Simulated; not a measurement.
Spin states of ZnH2, started from a rough parent molecule geometry. Each multiplicity (1, 3) was relaxed separately, from its own r2SCANh/def2-TZVP geometry; that of the singlet:

```xyz
3

Zn     0.0000     0.0000     0.0000
H      0.2491    -1.5103     0.0886
H     -0.2491     1.5103    -0.0886
```

Charge 0. Energies are electronic, without zero-point terms. Runs at multiplicity 5 are not shown (unconverged, doubtful or too high), so this orders the listed states alone. The multiplicity alone is fixed; the spatial state is the one that the search reached.

Question: Give the order of the spin states from frozen-core CCSD(T)/def2-TZVP (restricted for the singlet, unrestricted otherwise).

Answer: Singlet < triplet. The singlet lies lowest; the triplet follows 72.8 kcal/mol above it.

```
state    ΔE (kcal/mol)  <S²> of the reference  point group                                                          bonding  Hessian
-------  -------------  ---------------------  -----------  ---------------------------------------------------------------  -------
singlet            0.0                   0.00          D∞h                                               same bonds, linear  minimum
triplet           72.8                   2.03          C2v  same bonds, bent, 61°, with the ligands H···H only 1.74 Å apart  minimum
```

- singlet: distances Zn1–H2 1.542 Å, Zn1–H3 1.542 Å; angles at Zn1 180°.
- triplet: distances Zn1–H2 1.715 Å, Zn1–H3 1.715 Å; angles at Zn1 61°.

Frozen core orbitals: 5, fewer than the noble-gas cores hold.
